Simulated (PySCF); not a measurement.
One change at a time: excitation energies

Method used: PySCF, TDDFT PBE0/def2-SVPD, vertical, gas phase, core orbitals frozen in the response. Geometries: GFN2-xTB; one conformer of each isolated species. Triplets are in the Tamm–Dancoff approximation. 'Strongest' means the level of largest summed f among the lowest 8 singlets; it needn't be the same kind of state in each.

Parent: `CC/C=C\C(=O)Cl`, with lowest singlet excitation energy 4.31 eV, S1–T1 gap 0.85 eV, HOMO energy -8.34 eV, energy of the strongest computed level 5.54 eV, LUMO energy -2.24 eV. Its spectrum: 288 nm (f 0.000); 225 nm (f 0.005); 224 nm (f 0.375); 207 nm (f 0.010); 184 nm (f 0.000).

Shifts from the parent:

```tsv
change	SMILES	Δ S1 (eV)	Δ S1−T1 (eV)	Δ HOMO (eV)	Δ strongest (eV)	Δ LUMO (eV)
C2H5 replaced by H	C=CC(=O)Cl	+0.04	-0.11	-0.35	+0.54	-0.26
C2H5 replaced by iPr	CC(C)/C=C\C(=O)Cl	-0.01	-0.08	+0.07	+0.07	+0.03
Cl replaced by F	CC/C=C\C(=O)F	+0.65	+0.53	-0.01	+0.33	+0.24
C2H5 replaced by OCH3	CO/C=C\C(=O)Cl	+0.18	+0.27	+0.68	-0.19	+0.42
```

Q: Predict the same shifts for this change: C2H5 replaced by CF3 (`O=C(Cl)/C=C\C(F)(F)F`).

A: Δ lowest singlet excitation energy -0.28 eV, Δ S1–T1 gap -0.36 eV, Δ HOMO energy -0.68 eV, Δ energy of the strongest computed level +0.52 eV, Δ LUMO energy -0.96 eV. Spectrum: 308 nm (f 0.000); 239 nm (f 0.000); 221 nm (f 0.063); 205 nm (f 0.328); 183 nm (f 0.000). S1 falls most with C2H5 replaced by CF3 (-0.28 eV), and it rises most with Cl replaced by F (+0.65 eV). S1 is simply the lowest singlet of each species and needn't be the same kind of state throughout. Over these 5 changes the shifts of S1 and of the HOMO–LUMO gap correlate with r = 0.71.

Time and hardware: 6 timed runs behind this (TDDFT PBE0/def2-SVPD; inputs of 8 to 17 atoms) took 10 to 76 s of wall time each (median 48 s), on one thread of various AMD EPYC, Arm Neoverse and Intel Xeon processors (where recorded). Some hosts were shared with other jobs, which can slow a run.
